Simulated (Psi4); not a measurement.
FRb, triplet, at the geometry of the source list (a higher spin typed on purpose: for a closed-shell molecule this is an excited state) (core potentials on Rb).

Input for Psi4:
```
memory 2 GB

molecule mol {
0 3
Rb   -0.587300   -0.484300   -0.793300
F     0.587300    0.484300    0.793300
}

set {
  basis def2-svpd
  reference uks
  scf_type pk
  puream true
  d_convergence 1e-8
  dft_radial_points 99
  dft_spherical_points 590
}

energy('wb97m-v')
print_variables()
```

Problem. What does this run give for the number of basis functions, <S^2>, total energy, nuclear repulsion energy, dipole moment?

Solution. 
```yaml
number_of_basis_functions: 50
"<S^2>": 2.002
total_energy: -123.619560 Ha
nuclear_repulsion_energy: 19.4931 Eh
dipole_moment: 1.58 D
```

These values belong to the state on which the SCF converged, which isn't shown to be the lowest.

Problem. Roughly what does it cost on one core?

Solution. roughly 30 core-seconds.
